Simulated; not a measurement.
Nudged elastic band run: C$_{3}$H$_{6}$InN

input.yaml

```yaml
crystal:
  periodic: [false, false, false]
  atoms:
    - { symbol: "N", position_ang: [-0.773362, 2.120062, 0.834006] }
    - { symbol: C, position_ang: [-0.376764, 0.854836, 0.611401] }
    - { symbol: C, position_ang: [-0.008575, -0.320136, 0.764319] }
    - { symbol: C, position_ang: [0.478396, -1.635429, 0.4957] }
    - { symbol: In, position_ang: [0.616896, -0.740172, -1.559957] }
    - { symbol: H, position_ang: [-1.294934, 2.284698, 1.688607] }
    - { symbol: H, position_ang: [-1.143698, 2.629612, 0.042045] }
    - { symbol: H, position_ang: [1.454097, -1.88483, 0.930766] }
    - { symbol: H, position_ang: [-0.248654, -2.450801, 0.594189] }
    - { symbol: H, position_ang: [2.111584, 0.025587, -1.906007] }
    - { symbol: H, position_ang: [-0.815006, -0.883416, -2.495059] }
basis:
  gaussian: { orbitals: def2-SVP }
hamiltonian:
  xc: r2scanh
  dispersion: d4
neb:
  order_check: false
  images: 5
  f_tol: 0.03
  max_iterations: 60
  final_atoms:
    - { symbol: "N", position_ang: [-1.08146326, 2.03612299, 0.79594341] }
    - { symbol: C, position_ang: [-0.50816701, 0.82863874, 0.64531306] }
    - { symbol: C, position_ang: [-0.09332873, -0.33071107, 0.73517568] }
    - { symbol: C, position_ang: [0.48938613, -1.61314387, 0.47986534] }
    - { symbol: In, position_ang: [0.6178144, -0.80523975, -1.59455197] }
    - { symbol: H, position_ang: [-1.17848003, 2.36198341, 1.75457085] }
    - { symbol: H, position_ang: [-0.76100954, 2.76654984, 0.16888791] }
    - { symbol: H, position_ang: [1.44902212, -1.80660649, 0.97656192] }
    - { symbol: H, position_ang: [-0.19868074, -2.46583674, 0.56231205] }
    - { symbol: H, position_ang: [2.01143706, 0.14188854, -1.9307956] }
    - { symbol: H, position_ang: [-0.7465504, -1.1136346, -2.59327265] }
  initial_path:
    images:
      - { positions_ang: [[-0.773362, 2.120062, 0.834006], [-0.376764, 0.854836, 0.611401], [-0.008575, -0.320136, 0.764319], [0.478396, -1.635429, 0.4957], [0.616896, -0.740172, -1.559957], [-1.294934, 2.284698, 1.688607], [-1.143698, 2.629612, 0.042045], [1.454097, -1.88483, 0.930766], [-0.248654, -2.450801, 0.594189], [2.111584, 0.025587, -1.906007], [-0.815006, -0.883416, -2.495059]] }
      - { positions_ang: [[-0.95409957, 2.14167425, 0.9996513], [-0.48278499, 0.92501697, 0.71155103], [-0.0340822, -0.19668698, 0.73662969], [0.52659775, -1.47318182, 0.4483996], [0.6980337, -0.93528884, -1.67428216], [-1.58613463, 2.20485906, 1.74515631], [-1.05227888, 2.77245777, 0.38746118], [1.5138699, -1.64463184, 0.87834544], [-0.14047836, -2.31155129, 0.62713529], [2.09903979, -0.75527857, -2.18330569], [-0.58770253, -0.72737772, -2.67673199]] }
      - { positions_ang: [[-1.13483714, 2.1632865, 1.16529661], [-0.58880597, 0.99519795, 0.81170105], [-0.0595894, -0.07323795, 0.70894038], [0.5747995, -1.31093463, 0.4010992], [0.77917141, -1.13040568, -1.78860732], [-1.87733525, 2.12502012, 1.80170563], [-0.96085976, 2.91530355, 0.73287736], [1.57364281, -1.40443368, 0.82592487], [-0.03230271, -2.17230159, 0.66008158], [2.08649558, -1.53614414, -2.46060438], [-0.36039906, -0.57133944, -2.85840499]] }
      - { positions_ang: [[-1.31557471, 2.18489874, 1.33094191], [-0.69482696, 1.06537892, 0.91185108], [-0.08509661, 0.05021107, 0.68125107], [0.62300125, -1.14868745, 0.3537988], [0.86030911, -1.32552252, -1.90293248], [-2.16853588, 2.04518118, 1.85825494], [-0.86944064, 3.05814932, 1.07829354], [1.63341571, -1.16423552, 0.77350431], [0.07587293, -2.03305188, 0.69302788], [2.07395137, -2.3170097, -2.73790307], [-0.13309559, -0.41530116, -3.04007798]] }
      - { positions_ang: [[-1.23753756, 2.13530682, 1.15260908], [-0.63260697, 0.98646553, 0.82300507], [-0.08784065, -0.07676297, 0.69922594], [0.57846288, -1.30350625, 0.39582098], [0.77947754, -1.15209493, -1.80013898], [-1.83851726, 2.15078192, 1.82369358], [-0.83329694, 2.96094949, 0.77515833], [1.57195118, -1.37835918, 0.84119018], [-0.01564496, -2.1773135, 0.64945593], [2.05311327, -1.49737695, -2.46886725], [-0.33758053, -0.64807897, -2.89114287]] }
      - { positions_ang: [[-1.15950041, 2.08571491, 0.97427625], [-0.57038699, 0.90755213, 0.73415907], [-0.09058469, -0.20373702, 0.71720081], [0.53392451, -1.45832506, 0.43784316], [0.69864597, -0.97866734, -1.69734547], [-1.50849865, 2.25638267, 1.78913221], [-0.79715324, 2.86374966, 0.47202312], [1.51048665, -1.59248283, 0.90887605], [-0.10716285, -2.32157512, 0.60588399], [2.03227516, -0.67774421, -2.19983143], [-0.54206547, -0.88085679, -2.74220776]] }
      - { positions_ang: [[-1.08146326, 2.03612299, 0.79594341], [-0.50816701, 0.82863874, 0.64531306], [-0.09332873, -0.33071107, 0.73517568], [0.48938613, -1.61314387, 0.47986534], [0.6178144, -0.80523975, -1.59455197], [-1.17848003, 2.36198341, 1.75457085], [-0.76100954, 2.76654984, 0.16888791], [1.44902212, -1.80660649, 0.97656192], [-0.19868074, -2.46583674, 0.56231205], [2.01143706, 0.14188854, -1.9307956], [-0.7465504, -1.1136346, -2.59327265]] }
```

Command:

```bash
$ dft run input.yaml --threads 2 --pin off --max-ram 3072MiB --backend cpu --events-out ev --progress --plain --runs-dir out
```

Output, in part (warnings, iteration lines):

```
NEB end point (image 0): max|allowed force component| = 1.469e-2 eV/Å (the criterion of neb.relax_end_points is 1.000e-2)
WARN: NEB end point (image 6): max|allowed force component| = 9.944e-2 eV/Å (the criterion of neb.relax_end_points is 1.000e-2). That is over neb.f_tol: it is no minimum, so the barrier can be far off. Relax it first
NEB iter   1: max|band force component| = 7.445e0 eV/Å  barrier→ = 1.3328 eV  barrier← = 1.3304 eV  Δτ_max = 0.2000 Å  (192 SCF iters)
NEB iter   2: max|band force component| = 1.268e0 eV/Å  barrier→ = 0.3140 eV  barrier← = 0.3115 eV  Δτ_max = 0.2000 Å  (149 SCF iters)
NEB iter   3: max|band force component| = 8.653e-1 eV/Å  barrier→ = 0.2190 eV  barrier← = 0.2165 eV  Δτ_max = 0.1969 Å  (145 SCF iters)
NEB iter   4: max|band force component| = 6.655e-1 eV/Å  barrier→ = 0.1808 eV  barrier← = 0.1784 eV  Δτ_max = 0.2000 Å  (149 SCF iters)
NEB iter   5: max|band force component| = 7.941e-1 eV/Å  barrier→ = 0.2156 eV  barrier← = 0.2131 eV  Δτ_max = 0.1003 Å  (146 SCF iters)
NEB iter   6: max|band force component| = 2.768e-1 eV/Å  barrier→ = 0.1444 eV  barrier← = 0.1419 eV  CI = image 3  Δτ_max = 0.1182 Å  (144 SCF iters)
NEB iter   7: max|band force component| = 2.804e-1 eV/Å  barrier→ = 0.1660 eV  barrier← = 0.1635 eV  CI = image 3  Δτ_max = 0.0624 Å  (143 SCF iters)
NEB iter   8: max|band force component| = 3.223e-1 eV/Å  barrier→ = 0.1585 eV  barrier← = 0.1560 eV  CI = image 3  Δτ_max = 0.0308 Å  (147 SCF iters)
NEB iter   9: max|band force component| = 1.398e-1 eV/Å  barrier→ = 0.1560 eV  barrier← = 0.1535 eV  CI = image 3  Δτ_max = 0.0616 Å  (146 SCF iters)
NEB iter  10: max|band force component| = 6.735e-2 eV/Å  barrier→ = 0.1535 eV  barrier← = 0.1510 eV  CI = image 3  Δτ_max = 0.0401 Å  (143 SCF iters)
NEB iter  11: max|band force component| = 5.547e-2 eV/Å  barrier→ = 0.1529 eV  barrier← = 0.1504 eV  CI = image 3  Δτ_max = 0.0310 Å  (145 SCF iters)
NEB iter  12: max|band force component| = 6.141e-2 eV/Å  barrier→ = 0.1526 eV  barrier← = 0.1502 eV  CI = image 3  Δτ_max = 0.0156 Å  (147 SCF iters)
NEB iter  13: max|band force component| = 1.208e-1 eV/Å  barrier→ = 0.1524 eV  barrier← = 0.1499 eV  CI = image 3  Δτ_max = 0.0078 Å  (138 SCF iters)
NEB iter  14: max|band force component| = 3.823e-2 eV/Å  barrier→ = 0.1523 eV  barrier← = 0.1498 eV  CI = image 3  Δτ_max = 0.0155 Å  (119 SCF iters)
NEB iter  15: max|band force component| = 4.389e-2 eV/Å  barrier→ = 0.1521 eV  barrier← = 0.1496 eV  CI = image 3  Δτ_max = 0.0078 Å  (136 SCF iters)
NEB iter  16: max|band force component| = 2.229e-2 eV/Å  barrier→ = 0.1520 eV  barrier← = 0.1496 eV  CI = image 3  Δτ_max = 0.0078 Å  (125 SCF iters)
NEB iter  17: max|band force component| = 3.510e-2 eV/Å  barrier→ = 0.1519 eV  barrier← = 0.1495 eV  CI = image 3  Δτ_max = 0.0155 Å  (22 SCF iters)
NEB iter  18: max|band force component| = 2.259e-2 eV/Å  barrier→ = 0.1517 eV  barrier← = 0.1493 eV  CI = image 3  Δτ_max = 0.0155 Å  (120 SCF iters)
NEB iter  19: max|band force component| = 7.770e-2 eV/Å  barrier→ = 0.1515 eV  barrier← = 0.1490 eV  CI = image 3  Δτ_max = 0.0310 Å  (24 SCF iters)
NEB iter  20: max|band force component| = 2.181e-2 eV/Å  barrier→ = 0.1510 eV  barrier← = 0.1486 eV  CI = image 3  Δτ_max = 0.0621 Å  (147 SCF iters)
NEB iter  21: max|band force component| = 2.974e-1 eV/Å  barrier→ = 0.1500 eV  barrier← = 0.1475 eV  CI = image 3  Δτ_max = 0.0622 Å  (29 SCF iters)
NEB iter  22: max|band force component| = 4.401e-1 eV/Å  barrier→ = 0.1488 eV  barrier← = 0.1463 eV  CI = image 3  Δτ_max = 0.0311 Å  (148 SCF iters)
NEB iter  23: max|band force component| = 1.164e-1 eV/Å  barrier→ = 0.1480 eV  barrier← = 0.1456 eV  CI = image 3  Δτ_max = 0.0621 Å  (133 SCF iters)
NEB iter  24: max|band force component| = 5.038e-2 eV/Å  barrier→ = 0.1451 eV  barrier← = 0.1426 eV  CI = image 3  Δτ_max = 0.1054 Å  (146 SCF iters)
NEB iter  25: max|band force component| = 1.152e0 eV/Å  barrier→ = 0.1446 eV  barrier← = 0.1421 eV  CI = image 3  Δτ_max = 0.0587 Å  (136 SCF iters)
NEB iter  26: max|band force component| = 2.787e-1 eV/Å  barrier→ = 0.1427 eV  barrier← = 0.1402 eV  CI = image 3  Δτ_max = 0.1116 Å  (142 SCF iters)
NEB iter  27: max|band force component| = 5.675e-2 eV/Å  barrier→ = 0.1384 eV  barrier← = 0.1359 eV  CI = image 3  Δτ_max = 0.1550 Å  (141 SCF iters)
NEB iter  28: max|band force component| = 1.134e-1 eV/Å  barrier→ = 0.1311 eV  barrier← = 0.1286 eV  CI = image 3  Δτ_max = 0.0774 Å  (142 SCF iters)
NEB iter  29: max|band force component| = 5.378e-2 eV/Å  barrier→ = 0.1266 eV  barrier← = 0.1242 eV  CI = image 3  Δτ_max = 0.1550 Å  (145 SCF iters)
NEB iter  30: max|band force component| = 1.217e-1 eV/Å  barrier→ = 0.1183 eV  barrier← = 0.1158 eV  CI = image 3  Δτ_max = 0.0774 Å  (145 SCF iters)
NEB iter  31: max|band force component| = 1.403e-1 eV/Å  barrier→ = 0.1118 eV  barrier← = 0.1093 eV  CI = image 3  Δτ_max = 0.0387 Å  (145 SCF iters)
NEB iter  32: max|band force component| = 1.101e-1 eV/Å  barrier→ = 0.1092 eV  barrier← = 0.1067 eV  CI = image 3  Δτ_max = 0.0387 Å  (145 SCF iters)
NEB iter  33: max|band force component| = 7.932e-2 eV/Å  barrier→ = 0.1063 eV  barrier← = 0.1039 eV  CI = image 3  Δτ_max = 0.0387 Å  (139 SCF iters)
NEB iter  34: max|band force component| = 7.070e-2 eV/Å  barrier→ = 0.1035 eV  barrier← = 0.1011 eV  CI = image 3  Δτ_max = 0.0774 Å  (143 SCF iters)
NEB iter  35: max|band force component| = 7.818e-2 eV/Å  barrier→ = 0.0977 eV  barrier← = 0.0952 eV  CI = image 3  Δτ_max = 0.0774 Å  (146 SCF iters)
NEB iter  36: max|band force component| = 8.526e-2 eV/Å  barrier→ = 0.0916 eV  barrier← = 0.0891 eV  CI = image 3  Δτ_max = 0.0774 Å  (146 SCF iters)
NEB iter  37: max|band force component| = 9.219e-2 eV/Å  barrier→ = 0.0855 eV  barrier← = 0.0830 eV  CI = image 3  Δτ_max = 0.0774 Å  (143 SCF iters)
NEB iter  38: max|band force component| = 9.869e-2 eV/Å  barrier→ = 0.0796 eV  barrier← = 0.0771 eV  CI = image 3  Δτ_max = 0.1549 Å  (143 SCF iters)
NEB iter  39: max|band force component| = 1.154e-1 eV/Å  barrier→ = 0.0682 eV  barrier← = 0.0657 eV  CI = image 3  Δτ_max = 0.1549 Å  (146 SCF iters)
NEB iter  40: max|band force component| = 1.476e-1 eV/Å  barrier→ = 0.0589 eV  barrier← = 0.0565 eV  CI = image 3  Δτ_max = 0.0774 Å  (145 SCF iters)
NEB iter  41: max|band force component| = 1.450e-1 eV/Å  barrier→ = 0.0545 eV  barrier← = 0.0520 eV  CI = image 3  Δτ_max = 0.0774 Å  (144 SCF iters)
NEB iter  42: max|band force component| = 1.554e-1 eV/Å  barrier→ = 0.0506 eV  barrier← = 0.0481 eV  CI = image 3  Δτ_max = 0.1549 Å  (141 SCF iters)
NEB iter  43: max|band force component| = 1.678e-1 eV/Å  barrier→ = 0.0441 eV  barrier← = 0.0416 eV  CI = image 3  Δτ_max = 0.1143 Å  (143 SCF iters)
NEB iter  44: max|band force component| = 1.689e-1 eV/Å  barrier→ = 0.0398 eV  barrier← = 0.0373 eV  CI = image 3  Δτ_max = 0.1430 Å  (142 SCF iters)
NEB iter  45: max|band force component| = 1.638e-1 eV/Å  barrier→ = 0.0361 eV  barrier← = 0.0336 eV  CI = image 3  Δτ_max = 0.1540 Å  (147 SCF iters)
NEB iter  46: max|band force component| = 7.669e-1 eV/Å  barrier→ = 0.0357 eV  barrier← = 0.0333 eV  CI = image 5  Δτ_max = 0.0775 Å  (139 SCF iters)
NEB iter  47: max|band force component| = 3.133e-1 eV/Å  barrier→ = 0.0334 eV  barrier← = 0.0310 eV  CI = image 3  Δτ_max = 0.1537 Å  (139 SCF iters)
NEB iter  48: max|band force component| = 6.648e-1 eV/Å  barrier→ = 0.0336 eV  barrier← = 0.0311 eV  CI = image 5  Δτ_max = 0.0775 Å  (147 SCF iters)
NEB iter  49: max|band force component| = 4.331e-1 eV/Å  barrier→ = 0.0240 eV  barrier← = 0.0215 eV  CI = image 3  Δτ_max = 0.1535 Å  (141 SCF iters)
NEB iter  50: max|band force component| = 5.181e-1 eV/Å  barrier→ = 0.0754 eV  barrier← = 0.0729 eV  CI = image 1  Δτ_max = 0.0776 Å  (143 SCF iters)
NEB iter  51: max|band force component| = 3.590e-1 eV/Å  barrier→ = 0.0347 eV  barrier← = 0.0323 eV  CI = image 1  Δτ_max = 0.1546 Å  (146 SCF iters)
NEB iter  52: max|band force component| = 5.399e-1 eV/Å  barrier→ = 0.0164 eV  barrier← = 0.0139 eV  CI = image 3  Δτ_max = 0.0784 Å  (148 SCF iters)
NEB iter  53: max|band force component| = 1.847e-1 eV/Å  barrier→ = 0.0124 eV  barrier← = 0.0099 eV  CI = image 3  Δτ_max = 0.1544 Å  (144 SCF iters)
NEB iter  54: max|band force component| = 1.059e0 eV/Å  barrier→ = 0.0802 eV  barrier← = 0.0777 eV  CI = image 4  Δτ_max = 0.0787 Å  (154 SCF iters)
NEB iter  55: max|band force component| = 3.023e-1 eV/Å  barrier→ = 0.0359 eV  barrier← = 0.0334 eV  CI = image 3  Δτ_max = 0.1536 Å  (144 SCF iters)
NEB iter  56: max|band force component| = 6.440e-1 eV/Å  barrier→ = 0.0414 eV  barrier← = 0.0389 eV  CI = image 4  Δτ_max = 0.0769 Å  (146 SCF iters)
NEB iter  57: max|band force component| = 3.330e-1 eV/Å  barrier→ = 0.0221 eV  barrier← = 0.0197 eV  CI = image 3  Δτ_max = 0.0695 Å  (145 SCF iters)
NEB iter  58: max|band force component| = 1.156e-1 eV/Å  barrier→ = 0.0228 eV  barrier← = 0.0203 eV  CI = image 3  Δτ_max = 0.0464 Å  (140 SCF iters)
NEB iter  59: max|band force component| = 9.458e-2 eV/Å  barrier→ = 0.0222 eV  barrier← = 0.0197 eV  CI = image 3  Δτ_max = 0.1548 Å  (134 SCF iters)
NEB iter  60: max|band force component| = 5.439e-1 eV/Å  barrier→ = 0.0229 eV  barrier← = 0.0205 eV  CI = image 1  Δτ_max = 0.0778 Å  (138 SCF iters)
Error: NEB band did not converge after 60 iterations: max|band force component| = 5.44e-1 eV/Å (threshold 3.0e-2), which iteration 20 met ahead of a move of the climbing image (`neb.f_tol`); raise `neb.max_iterations` in a new run, which can start from the last band evaluated (`neb.initial_path`, …
```

The run ended unconverged. The band force fell under the threshold earlier too, but the program's further tests of the path sent the band on. The band didn't meet its force threshold, so its energies are provisional: the largest band force was still 0.54 eV/Å, and over the last iterations the top stayed at 0.02 eV. The end points aren't both relaxed to the band's threshold either.

Final band (atoms are numbered from 1 in the order of the input):

```
image  path coordinate (Å)  energy (kJ/mol)  height of N1 over the plane of its neighbours (Å)
    0                 0.00              0.0                                              -0.24
    1                 0.24              2.2                                              -0.24
    2                 0.48              0.5                                              -0.19
    3                 0.72              2.0                                               0.02
    4                 1.01              0.5                                               0.25
    5                 1.29              0.1                                               0.24
    6                 1.58              0.2                                               0.26
```

Run time: 8.1 min on 2 threads of AMD EPYC 9R45 96-Core Processor (Zen 5), on a shared host, peak memory 0.32 GiB.
